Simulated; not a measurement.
Program: an electronic-structure code.

Input file:

```yaml
crystal:
  periodic: [false, false, false]
  atoms:
    - { symbol: Ge, position_ang: [-0.666331, 0.666825, -0.102202] }
    - { symbol: O, position_ang: [-0.046299, 0.247947, 1.492472] }
    - { symbol: H, position_ang: [-0.672795, 0.167997, 2.195638] }
    - { symbol: H, position_ang: [0.573376, 0.807928, -0.977894] }
    - { symbol: H, position_ang: [-1.55269, 1.905414, -0.041083] }
    - { symbol: O, position_ang: [-1.717131, -0.620727, -0.675114] }
    - { symbol: H, position_ang: [-1.329214, -1.473213, -0.801884] }
    - { symbol: P, position_ang: [1.899228, -3.52847, 1.836943] }
    - { symbol: H, position_ang: [0.893716, -4.170828, 1.076824] }
    - { symbol: H, position_ang: [2.754104, -3.284347, 0.737824] }
    - { symbol: H, position_ang: [1.292735, -2.253726, 1.820175] }
basis:
  gaussian: { orbitals: def2-SVP }
hamiltonian:
  xc: hf
neb:
  order_check: false
  images: 9
  f_tol: 0.05
  max_iterations: 8
  final_atoms:
    - { symbol: Ge, position_ang: [0.36151529, -0.61903618, -0.63105016] }
    - { symbol: O, position_ang: [-1.22565472, -0.66849599, 2.57473938] }
    - { symbol: H, position_ang: [-1.15648359, 0.01434767, 3.22489159] }
    - { symbol: H, position_ang: [0.54920541, -0.8317733, -2.1332764] }
    - { symbol: H, position_ang: [0.90561896, 0.75453423, -0.20717786] }
    - { symbol: O, position_ang: [-1.36291137, -0.74230216, -0.33268579] }
    - { symbol: H, position_ang: [-1.60617248, -0.65933488, 0.58228747] }
    - { symbol: P, position_ang: [1.47466496, -2.22682246, 0.66441143] }
    - { symbol: H, position_ang: [1.27154859, -3.32812413, -0.19413028] }
    - { symbol: H, position_ang: [2.78015301, -1.91904012, 0.2201641] }
    - { symbol: H, position_ang: [-0.56278505, -1.30915268, 2.79352553] }
  initial_path: idpp
  optimiser: quickmin
```

Launched with:

```bash
$ dft run input.yaml --threads 2 --pin off --max-ram 3072MiB --backend cpu --events-out ev --progress --plain --runs-dir out
```

What happens when this is run?

The program refused the input.

```
Error: YAML parse error: error: line 37 column 14: unknown variant `quickmin`, expected one of quadratic_models, fire, lbfgs
  --> <input>:37:14
   |
35 |     - { symbol: H, position_ang: [-0.56278505, -1.30915268, 2.79352553] }
36 |   initial_path: idpp
37 |   optimiser: quickmin
   |              ^ unknown variant `quickmin`, expected one of quadratic_models, fire, lbfgs
```

Run time: the run behind this (11 atoms in its input) lasted 0.02 s of wall time on 2 threads of Arm Neoverse V1. The host was shared, and the program was a development build.
